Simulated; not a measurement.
Isolated molecules relaxed with PBE0-D4/def2-TZVP; ΔE leaves out vibrations. CBS: MP2 limit from def2 TZ/QZ plus the TZ coupled-cluster correction, frozen cores. For Ga, Se outer-core shells are correlated without core-valence functions, which leaves a few kJ/mol of doubt a bond. Scalar relativity is left out up to krypton. One conformer a species, not always the lowest.

Reaction (formal exchange of groups at the Se–Ga bond): `C[Se][GaH][F]` + `CO[SiH3]` → `CO[SiH2][Se]C` + `[F][GaH2]`

`C[Se][GaH][F]`:

```xyz
8

C     0.908   -0.360    1.039
Se   -0.752   -1.197    0.404
Ga   -1.254    0.297   -1.264
F    -0.061    1.590   -1.395
H     0.774   -0.106    2.087
H     1.120    0.533    0.457
H     1.712   -1.084    0.926
H    -2.446    0.328   -2.254
```

`CO[SiH3]`:

Z-matrix (Å, degrees):
```
C
O 1 1.408
H 1 1.091 2 108.3
H 1 1.096 2 111.5 3 119.2
H 1 1.096 2 111.5 3 -119.2
Si 2 1.642 1 122.4 3 -179.7
H 6 1.481 2 106.5 1 179.8
H 6 1.490 2 110.9 1 59.7
H 6 1.490 2 110.9 1 -60.1
```

`CO[SiH2][Se]C`:

```xyz
13

C     0.368   -1.683   -0.975
O     0.819   -1.646    0.358
Si    0.447   -0.436    1.399
Se    0.983    1.645    0.677
C    -0.673    2.025   -0.299
H     0.703   -2.619   -1.424
H     0.783   -0.850   -1.554
H    -0.727   -1.642   -1.032
H    -1.023   -0.417    1.645
H     1.230   -0.711    2.622
H    -0.713    3.104   -0.435
H    -1.531    1.700    0.287
H    -0.666    1.533   -1.270
```

`[F][GaH2]`:

Cartesian coordinates in Å:
```
F -1.178 -0.702 0.887
Ga 0.091 0.054 -0.068
H -0.236 0.144 -1.586
H 1.323 0.504 0.768
```

| species | CCSD/def2-TZVPP energy (Eh) |
| --- | --- |
| `C[Se][GaH][F]` | -4463.81001 |
| `CO[SiH3]` | -405.82353 |
| `CO[SiH2][Se]C` | -2845.20206 |
| `[F][GaH2]` | -2024.41568 |

Problem. Work out ΔE.

Solution. ΔE = (-2845.20206) + (-2024.41568) − (-4463.81001) − (-405.82353) = 0.01580 Eh = +41.5 kJ/mol. CCSD(T)/CBS gives +38.8 kJ/mol.

Largest T1 diagnostic among the species: 0.014.

In def2-TZVPP, CCSD(T) changes the Hartree–Fock value by −8.7 kJ/mol (the triples alone add −1.0 kJ/mol) and MP2 changes it by −10.6 kJ/mol. The D4 term adds −5.9 kJ/mol with B3LYP and −3.6 kJ/mol with PBE0; it sums over pairs of atoms, weighted by their polarisabilities, and B3LYP, whose exchange is more repulsive, gets the larger term.

B3LYP here is the variant with VWN-RPA as its local correlation; programs differ in this.

Wall times of runs on species here (4 to 13 atoms): PBE0-D4/def2-TZVPP single point (4 runs), 2.5 to 3.6 s each on 2 to 4 threads, plus one NVIDIA H100 GPU for one of the runs; CCSD(T)/def2-TZVPP single point (4 runs), 5.5 s to 2.9 min each on 2 to 4 threads, plus one NVIDIA H100 GPU for one of the runs; PBE0-D4/def2-TZVP relaxation (4 runs), 9.5 s to 2 min each on 2 to 4 threads, plus one NVIDIA H100 GPU for one of the runs; PBE0-D4/def2-TZVP vibrational analysis (3 runs), 27 s to 2.2 min each on 2 to 4 threads. The processor was AMD EPYC 7R13 (where recorded). Some hosts and some GPUs were shared, so the times are rough. The program was a development build.
